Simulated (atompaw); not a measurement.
# Pseudopotential generation for S: PAW (atompaw), LDA (PW92), scalar-relativistic.

sulfur, PAW, made with atompaw 4.2.0.5 (LDA (PW92), scalar-relativistic). Core [Ne], reference 3s2 3p4. Waves: 3s (bound): rc 1.40 bohr; 3s channel at 2.6 Ry: rc 1.40 bohr; 3p (bound): rc 1.30 bohr; 3p channel at 4 Ry: rc 1.40 bohr; 3d channel at 0.15 Ry: rc 1.40 bohr; 3d channel at 0.7 Ry: rc 1.40 bohr. Local part: troulliermartins scheme with l = 3 at 0 Ry, radius 1.30 bohr. Core correction: smooth core density matched at 0.90 bohr. Augmentation charge: besselshape compensation charge, radius 1.00 bohr; PAW radius 1.40 bohr; waves and projectors: custom rrkj vanderbiltortho.

Calculated quality:

- Cutoffs needed: 18 Ry and 50 Ry (the cutoffs (Ry, on a coarse ladder) from which the occupation-weighted sum of valence levels, in a spherical-Bessel basis at the reference potential, stays within 10 and 1 mRy of its value at 400 Ry)
- Ghost test: ghost state, extra bound levels that the all-electron valence spectrum of the same l lacks: p at -74.1 eV; a true bound ghost makes a file unfit for plane-wave use (spherical-Bessel basis up to 400 Ry, 20 bohr box)
- Lowest eigenvalue of the overlap operator: 0.45 (s channel)
- Overlap eigenvalues printed by atompaw (projector basis): 0.232, 0.274, 4.81, 117, 2.03e+03, 1.93e+04
- Share of each valence orbital outside the PAW sphere: 3s 64 %, 3p 77 %

Generation and tests took about 1.1 s on one core of a shared server CPU.
